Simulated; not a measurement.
Starting geometry of a relaxation: [Li(OH)]+, multiplicity 4.

```xyz
3

Li    -0.8228    -0.7088    -0.7238
O      0.0685     0.0843     0.1152
H      0.7543     0.6244     0.6086
```
Charge +1, spin multiplicity 4.

Q: What does the optimisation end at, by r2SCAN/def2-TZVP, unrestricted?

A: After 14 energy evaluations the energy has fallen by 131.4 kcal/mol and it ends as a complex of LiO + H (closest contact O2···H3 3.0 Å, total charge +1). Against the intended bonding: No longer counted as bonds: O2–H3 (1.00 → 3.02 Å). The end point (C∞v): minimum of the loosely bound pieces.

Final geometry:
```xyz
3

Li    -1.5052    -1.3119    -1.3573
O     -0.1855    -0.1635    -0.1711
H      1.6907     1.4753     1.5284
```

At this level the state lies 119.8 kcal/mol above the end found at multiplicity 2. At the end point <S²> = 3.76. Which piece holds the charge and spin is not read from the run. Distances between the pieces and their soft modes are only loosely converged. Bonds are judged by distance (1.2 times the sum of covalent radii, 1.32 for bridging hydrogen, 1.5 where pieces are held stiffly; atoms across a flat four-ring of two O, N, S or halogen bridges, and doubly bridged s-block atoms, are not joined).
